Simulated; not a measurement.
Reactions of C$_{2}$H$_{8}$ClNSi, SMILES `C[SiH](Cl)CN`.

Program: an electronic-structure code. Geometries: PBE0-D4/def2-TZVP. ΔE: electronic, gas phase. CBS: MP2 limit from def2 TZ/QZ plus the TZ coupled-cluster correction, frozen cores. This one scheme is used for every species. For Se outer-core shells are correlated without core-valence functions, which leaves a few kJ/mol of doubt a bond. Scalar relativity is left out up to krypton. One conformer a species, not always the lowest.

(1) Order these by ΔE at CCSD(T)/CBS, lowest first. (Best estimate.)
A. `C[SiH](Cl)CN` + `C=CSC` → `C=CSCC` + `NC[SiH2]Cl`
B. `C[SiH](Cl)CN` + HCl → `C[SiH](Cl)Cl` + CH₃NH₂
C. `C[SiH](Cl)CN` + `OCO[SiH2]O` → `C[SiH](Cl)[SiH2]O` + `NCOCO`
D. `C[SiH](Cl)CN` + silanol → `CO[SiH3]` + `NC[SiH2]Cl`
E. `C[SiH](Cl)CN` + `C[SiH2]N` → `C[SiH](N)CN` + `C[SiH2]Cl`
F. `C[SiH](Cl)CN` + H–F → `C[SiH](F)Cl` + CH₃NH₂
G. `C[SiH](Cl)CN` + `OC=[Se]` → `NCOC=[Se]` + `C[SiH2]Cl`
H. `C[SiH](Cl)CN` + `C=N` → `C=N[SiH](C)Cl` + CH₃NH₂

Largest T1 diagnostic: 0.017, for `OC=[Se]`.

## Answers

(1) F (-147.6 kJ/mol), B (-106.5 kJ/mol), H (-58.2 kJ/mol), E (+0.7 kJ/mol), G (+14.0 kJ/mol), A (+41.9 kJ/mol), D (+106.5 kJ/mol), C (+181.3 kJ/mol).

Wall-clock times of runs on species here: PBE0-D4/def2-TZVP vibrational analysis (13 runs), 1.2 s to 3 min each. They ran on 2 threads of Arm Neoverse V2 or Intel Xeon Platinum 8581C (where recorded). Some shared hosts; development build.
